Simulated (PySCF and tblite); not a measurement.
The numbers below are computed, except where a source is named.
C₅H₉F₃, numbered as in [CH3:1][CH2:2][CH2:3][CH2:4][C:5]([F:6])([F:7])[F:8]. Level: PBE0-D3(BJ)/def2-TZVP//PBE0-D3(BJ)/def2-SVP, thermal terms from GFN2-xTB, symmetry numbers and mirror pairs counted. Conformers within 4 kcal/mol (GFN2-xTB free energy) were kept, 7 at most. GIAO shieldings: PBE0/pcSseg-1. Shifts are against TMS (¹H), TMS (¹³C), CFCl3 (¹⁹F) at the same level. Codes: tblite and PySCF.

Torsions listed: C1–C2–C3–C4, C2–C3–C4–C5. Of a mirror pair one member is shown.

```csv
conformer,shape,point group,mirror pair,ΔE(DFT),Δ(G−E) at 323.15 K,δ C4 (ppm)
1,"-179°, -178°",Cs,no,0.00,0.00,37.8
2,"63°, 176°",C1,yes,0.54,0.15,34.9
3,"-58°, -63°",C1,yes,1.33,0.61,31.2
4,"-92°, 64°",C1,yes,3.35,0.62,37.2
```

Energies in kcal/mol; the thermal term leaves out symmetry numbers and mirror images.

Problem. Work out the weights at 323.15 K and the ¹³C shift of C4 under fast exchange.

Solution. RT = 0.642 kcal/mol. Each conformer gets RT ln(σ/g), with σ the rotational symmetry number and g = 2 for a mirror pair: 1: σ = 1, g = 1, G = 0.00 + 0.00 + 0.00 = 0.00, 0.00 above the lowest, exp(−ΔG/RT) = 1.000; 2: σ = 1, g = 2, G = 0.54 + 0.15 − 0.45 = 0.25, 0.25 above the lowest, exp(−ΔG/RT) = 0.681; 3: σ = 1, g = 2, G = 1.33 + 0.61 − 0.45 = 1.50, 1.50 above the lowest, exp(−ΔG/RT) = 0.097; 4: σ = 1, g = 2, G = 3.35 + 0.62 − 0.45 = 3.52, 3.52 above the lowest, exp(−ΔG/RT) = 0.004. The sum is 1.782, so the weights are 56.1, 38.2, 5.4, 0.2 %. The averaged shift is 36.3 ppm. At 298.15 K it is 36.4 ppm. At 298.15 K the leading conformer alone gives 37.8 ppm and bare DFT energies give 36.6 ppm.

The calculation behind this (17 atoms in its input) needed 7.2 min on one thread of Arm Neoverse V2. The host was shared with other jobs, which can slow a run.
